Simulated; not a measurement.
H, configuration 1s0.75 2p0.25 (fractional occupations, a model configuration).

Method: non-relativistic Kohn-Sham, LDA (Slater exchange, VWN5 correlation), spin-polarised, spherical densities, point nucleus; open shells are filled with parallel spins first; computed with a radial shooting solver on a logarithmic mesh with Libxc functionals.

Energy parts (hartree):
total: -0.40426
kinetic: 0.39484
electron-nucleus: -0.79436
Hartree: 0.20585
exchange-correlation: -0.21059

Orbitals (lengths in bohr, moments of r in powers of bohr; <r^-3> diverges for s and p1/2; r(max) is where P^2 peaks):
| orbital | occ. | eigenvalue (hartree) | <r^-3> | <r> | r(max) |
|---|---|---|---|---|---|
| 1s up | 0.75 | -0.34665 | - | 1.491 | 0.9776 |
| 2s up | 0 | -0.03277 | - | 8.833 | 7.427 |
| 2p up | 0.25 | -0.02193 | 0.008899 | 9.381 | 7.935 |

The highest occupied level is 2p up at -0.597 eV. The configuration is held as typed, so some empty levels lie below it. The density falls to 0.001 e/bohr^3 at r = 2.77 bohr. Summed over all electrons, <r^2> = 28.71 bohr^2, which gives a Langevin (diamagnetic) susceptibility term of -22.7 x 10^-6 cm^3/mol. The spin density at the nucleus is 0.2508 e/bohr^3 (1s 0.2508), a Fermi contact field of 13.1 T. Spin moment in Bohr magnetons: 1. The electron density at the nucleus is 0.2508 e/bohr^3.

Cost: the run behind this took 0.05 s of wall time on one thread (processor not recorded).
